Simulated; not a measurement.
Molecule: NO, charge -1, multiplicity 3. 
Coordinates optimised at B3LYP-D3(BJ)/def2-TZVP:
```
N
O 1 1.2666
```
Charge -1, spin multiplicity 3.

Basis-set convergence of Hartree-Fock and CCSD correlation energies (hartree) with the program. Cores are frozen in MP2, double hybrids, RPA and coupled cluster. Open shells: UHF or UKS. Spin-orbit coupling is left out. No relativistic terms.

```
basis        functions       E(HF)  E(corr, CCSD)
-----------  ---------  ----------  -------------
aug-cc-pVDZ         46  -129.25948       -0.35064
aug-cc-pVTZ         92  -129.28531       -0.42075
aug-cc-pVQZ        160  -129.29316       -0.44364
```

### Question
Extrapolate the correlation energy of the two largest sets (X = 3 and 4) as X^-3.

### Answer
E(corr) = (64·(-0.44364) - 27·(-0.42075))/37 = -0.4603 Eh, an estimate of the basis-set limit. The largest set recovers 96.4 % of it.
